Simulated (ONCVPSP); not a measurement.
## Varying the ONCV potential for californium

Base potential:

```
Element                 : Cf
Generator               : ONCVPSP 4.0.1
Type                    : optimised norm-conserving Vanderbilt (ONCV)
Functional              : PBE
Relativity              : scalar-relativistic
Frozen core             : [Xe] 4f14 5d10
Valence charge          : 20
Reference configuration : 5f10 6s2 6p6 7s2
Partial waves           : 6s+7s: rc 2.40 bohr, ncon 4, nbas 7, qcut 4.9 1/bohr, 2 projectors; 6p: rc 2.40 bohr, ncon 3, nbas 7, qcut 5.2 1/bohr, 1 projector; d scattering state at 0.33 Ha: rc 2.55 bohr, ncon 5, nbas 9, qcut 3.7 1/bohr, 2 projectors, debl 0.8 Ha; 5f: rc 1.15 bohr, ncon 4, nbas 9, qcut 10.8 1/bohr, local
Local potential         : the f channel
Core correction         : Teter function, fcfact 4.25, rcfact 1.15
```

In the d channel the program set the typed energies aside and used 0.050, 0.850 Ha.

Cutoffs, loose and tight: the cutoffs (Ha) at which the residual kinetic energy of the hardest occupied pseudo-wave falls to 1 and 0.1 mHa per electron. They do not see the model core or the augmentation charge, which bear on the density cutoff. Test errors are all-electron minus pseudo excitation energies from the reference, over the configurations 5f10 6s2 6p6 7s1; 5f10 6s2 6p6 7s0; 5f9 6s2 6p6 7s0; 5f10 6s2 6p6 7s1.5. A dash means not determined; rows that change the core or the reference have their own tests.

A true bound ghost makes a file unfit for plane-wave use even where its test errors are small: the radial tests pick states by their node count and pass the ghost by.

```csv
change,outcome,"cutoff, loose","cutoff, tight",bound ghosts,GHOST(+) flags above zero,largest test error (meV)
base,"generated, projector energies reset by the program",79 Ha,246 Ha,"s, p",d,+48
"core correction Teter function, fcfact 4.25, rcfact 0.98","generated, projector energies reset by the program",79 Ha,246 Ha,"s, p",d,+49
"core correction Teter function, fcfact 4.25, rcfact 1.1","generated, projector energies reset by the program",79 Ha,246 Ha,"s, p",d,+48
"core correction Teter function, fcfact 4.25, rcfact 1.22","generated, projector energies reset by the program",79 Ha,246 Ha,"s, p",d,+47
"core correction Teter function, fcfact 4.25, rcfact 1.32","generated, projector energies reset by the program",79 Ha,246 Ha,"s, p",d,+46
"core correction Teter function, fcfact 4.25, rcfact 1.42","generated, projector energies reset by the program",79 Ha,246 Ha,"s, p",d,+44
"core correction Teter function, fcfact 4.25, rcfact 1.58","generated, projector energies reset by the program",79 Ha,246 Ha,"s, p",d,+32
"core correction Teter function, fcfact 4.25, rcfact 1.66","generated, projector energies reset by the program",79 Ha,246 Ha,"s, p",d,-20
"core correction Teter function, fcfact 4.25, rcfact 1.8","generated, projector energies reset by the program",79 Ha,246 Ha,"s, p",d,-41
"core correction Teter function, fcfact 4.25, rcfact 1.88","generated, projector energies reset by the program",79 Ha,246 Ha,"s, p",d,-94
"core correction Teter function, fcfact 4.25, rcfact 2.08","generated, projector energies reset by the program",79 Ha,246 Ha,"s, p",d,-288
```

Reading the sweep of the rcfact (base included, trends over the rows without a ghost): Bound ghosts are found at 0.98, 1.1, 1.15, 1.22, 1.32, 1.42, 1.58, 1.66, 1.8, 1.88, 2.08. Every judged row has one, so this setting neither creates nor removes them.

Run times: 11 timed runs behind this took 6.2 to 6.9 s of wall time each (median 6.4 s), on one thread (processor not recorded).
